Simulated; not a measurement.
Reactions of C$_{3}$H$_{7}$ClSi (`CC(C)[Si]Cl`).

Isolated molecules relaxed with PBE0-D4/def2-TZVP; ΔE leaves out vibrations. CBS: MP2 limit from def2 TZ/QZ plus the TZ coupled-cluster correction, frozen cores. This one scheme is used for every species. DFT in def2-TZVPP. B3LYP here is the variant with VWN-RPA as its local correlation; programs differ in this. Elements past krypton have def2 core potentials. For As, Ga, In, Sb outer-core shells are correlated without core-valence functions, which leaves a few kJ/mol of doubt a bond. Scalar relativity is left out up to krypton. One conformer a species, not always the lowest.

```json
{"reaction": "`CC(C)[Si]Cl` + `[Cl][SbH2]` → `Cl[Si]Cl` + `C[CH](C)[SbH2]`", "ωB97M-V (eV)": "-0.61", "ωB97X-V (eV)": "-0.56", "B3LYP-D4 (eV)": "-0.58", "B2PLYP (eV)": "-0.64"}
{"reaction": "`CC(C)[Si]Cl` + `[NH2][InH][OH]` → `CC(C)[O][InH][NH2]` + `[SiH]Cl`", "ωB97M-V (eV)": "0.73", "ωB97X-V (eV)": "0.68", "B3LYP-D4 (eV)": "0.70", "B2PLYP (eV)": "0.69"}
{"reaction": "`CC(C)[Si]Cl` + `O[AsH][SiH3]` → `CO[AsH][SiH3]` + `CC[Si]Cl`", "ωB97M-V (eV)": "0.49", "ωB97X-V (eV)": "0.46", "B3LYP-D4 (eV)": "0.44", "B2PLYP (eV)": "0.45"}
{"reaction": "`CC(C)[Si]Cl` + H₂ → `[SiH]Cl` + propane", "ωB97M-V (eV)": "-0.20", "ωB97X-V (eV)": "-0.24", "B3LYP-D4 (eV)": "-0.21", "B2PLYP (eV)": "-0.31"}
{"reaction": "`CC(C)[Si]Cl` + `N[SiH2][GaH2]` → `CN[SiH2][GaH2]` + `CC[Si]Cl`", "ωB97M-V (eV)": "0.36", "ωB97X-V (eV)": "0.34", "B3LYP-D4 (eV)": "0.32", "B2PLYP (eV)": "0.33"}
{"reaction": "`CC(C)[Si]Cl` + HCl → `Cl[Si]Cl` + propane", "ωB97M-V (eV)": "-1.57", "ωB97X-V (eV)": "-1.54", "B3LYP-D4 (eV)": "-1.58", "B2PLYP (eV)": "-1.64"}
{"reaction": "`CC(C)[Si]Cl` + H–F → `F[Si]Cl` + propane", "ωB97M-V (eV)": "-2.05", "ωB97X-V (eV)": "-2.04", "B3LYP-D4 (eV)": "-2.04", "B2PLYP (eV)": "-2.13"}
{"reaction": "`CC(C)[Si]Cl` + `O[SiH](F)S[SiH2]Cl` → `CO[SiH](F)S[SiH2]Cl` + `CC[Si]Cl`", "ωB97M-V (eV)": "0.54", "ωB97X-V (eV)": "0.50", "B3LYP-D4 (eV)": "0.48", "B2PLYP (eV)": "0.49"}
{"reaction": "`CC(C)[Si]Cl` + tert-butanol → `CC(C)(C)O[Si]Cl` + propane", "ωB97M-V (eV)": "-1.77", "ωB97X-V (eV)": "-1.76", "B3LYP-D4 (eV)": "-1.84", "B2PLYP (eV)": "-1.82"}
{"reaction": "`CC(C)[Si]Cl` + `[SiH3][N]([SiH3])[InH2]` → `[SiH3]N([SiH3])[Si]Cl` + `C[CH](C)[InH2]`", "ωB97M-V (eV)": "-0.56", "ωB97X-V (eV)": "-0.52", "B3LYP-D4 (eV)": "-0.56", "B2PLYP (eV)": "-0.54"}
```

Question: Give the CCSD(T)/CBS values in the same order. (An estimate is asked.)

Answer: The calculation gave: -0.64, 0.74, 0.52, -0.19, 0.38, -1.51, -1.93, 0.57, -1.72, -0.49 eV.

Largest T1 diagnostic: 0.016, for `[NH2][InH][OH]`.

Wall-clock times of runs on species here (2 to 16 atoms): PBE0-D4/def2-TZVPP single point (24 runs), 0.05 to 8.5 s each on 2 to 4 threads, plus one NVIDIA H100 GPU for 4 of the runs; wB97X-V/def2-TZVPP single point (24 runs), 0.15 to 22 s each on 2 to 4 threads, plus one NVIDIA H100 GPU for 4 of the runs; CCSD(T)/def2-TZVPP single point (24 runs), 0.1 s to 17 min each on 2 to 4 threads, plus one NVIDIA H100 GPU for 8 of the runs; PBE0-D4/def2-TZVP vibrational analysis (21 runs), 0.15 s to 13 min each on 2 to 4 threads, plus one NVIDIA H100 GPU for 3 of the runs. They ran on various AMD EPYC and Arm Neoverse processors (where recorded). Some hosts and some GPUs were shared, so the times are rough. The program was a development build.
